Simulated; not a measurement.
A basis-limit estimate, worked out

An elementary step of CH₆BF₂N, singlet (CH₃BF₂ ([CH3][B]([F])[F]) + NH₃ → BNH₂F₂ ([NH2][B]([F])[F]) + CH₄; B–C, H–N broken or loosened, B–N, C–H formed or tightened). “Start” and “end” are the PBE0-D4/def2-TZVP structures reached by relaxing down either side of its saddle point, with the molecules still in contact.

Computed with an electronic-structure code (basis: def2-TZVPP and def2-QZVPP); correlated methods freeze the cores.

Energies in eV:

| quantity | end | start |
| --- | --- | --- |
| Hartree–Fock, triple zeta (X = 3) | -8699.46716 | -8698.65714 |
| Hartree–Fock, quadruple zeta (X = 4) | -8699.87405 | -8699.04191 |
| MP2 correlation, X = 3 | -27.25748 | -27.64798 |
| MP2 correlation, X = 4 | -29.50894 | -29.90467 |
| CCSD(T) correlation, X = 3 | -28.96192 | -29.34731 |

Q: Work out the step energy at the basis limit: extrapolate Hartree–Fock as E(X) = E∞ + A exp(−7.88 √X) and the MP2 correlation as E(X) = E∞ + B X^−2.97 (the exponents that Neese and Valeev fitted for def2-TZVPP and QZVPP), then add CCSD(T) − MP2 in triple zeta.

A: Each step is linear, so take the differences first (end − start): Hartree–Fock -0.81002 (X = 3) and -0.83214 (X = 4); MP2 correlation 0.39050 and 0.39573; CCSD(T) correlation 0.38539.
Two points give E∞ = E(4) + w [E(4) − E(3)], with w = 1/(exp(7.88 (2 − √3)) − 1) = 0.1377 for Hartree–Fock and w = 1/((4/3)^2.97 − 1) = 0.7407 for the correlation.
Hartree–Fock: -0.83214 + 0.1377 × (-0.02212) = -0.8352 eV.
MP2 correlation: 0.39573 + 0.7407 × 0.00523 = 0.3996 eV.
CCSD(T) − MP2: 0.38539 − 0.39050 = -0.0051 eV.
Sum: -0.8352 + 0.3996 + (-0.0051) = -0.4407 eV, or -10.16 kcal/mol. Plain CCSD(T) in triple zeta gives -0.4246 eV, so the larger basis shifts the result by -0.0161 eV.

The T1 diagnostic stays at or below 0.011.

The step is the kind of exchange with an N–H group that builds nitride films in atomic layer and chemical vapour deposition.

Labels in which every atom is bracketed show which atoms are joined, not bond orders.

For scale, one of the runs: CCSD(T)/def2-TZVPP, 239 basis functions, launched by `dft run in.yaml --threads 4 --pin off --events-out ev --progress --plain --max-ram 9574MiB`. Hardware: 4 CPU threads of an AMD EPYC, shared host. Wall time 4.7 min; peak host memory 5 GiB.
